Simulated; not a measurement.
Spin states of OsO, started linear. Each multiplicity (1, 3, 5, 7) was relaxed separately from this start (or a copy with other small noise):

```xyz
2

Os    -0.0074     0.0199    -0.9449
O      0.0074    -0.0199     0.9449
```

Charge 0. Energies are electronic, without zero-point terms. Only these multiplicities were tried. The multiplicity alone is fixed; the spatial state is the one that the search reached.

Results with r2SCAN/def2-TZVP with def2 ECPs (unrestricted):

```
state                          ΔE (kcal/mol)   <S²>  point group     bonding  Hessian
-----------------------------  -------------  -----  -----------  ----------  -------
broken-symmetry M_S = 0 state            7.4   1.26          C∞v  same bonds  minimum
triplet                                  5.8   2.45          C∞v  same bonds  minimum
quintet                                  0.0   6.02          C∞v  same bonds  minimum
septet                                  33.7  12.01          C∞v  same bonds  minimum
```

- broken-symmetry M_S = 0 state: Bond lengths (Å): Os1–O2 1.651.
- triplet: Distances (Å): Os1–O2 1.674.
- quintet: Distances (Å): Os1–O2 1.719.
- septet: Distances (Å): Os1–O2 1.826.

Spin–orbit coupling is left out, which matters for heavy atoms.
broken-symmetry M_S = 0 state: With <S²> = 1.26, this M_S = 0 solution mixes singlet and higher spin states and is not a pure singlet.
triplet: <S²> is 2.45 against 2.00 for a pure state, so the energy is that of a mixture of spin states.
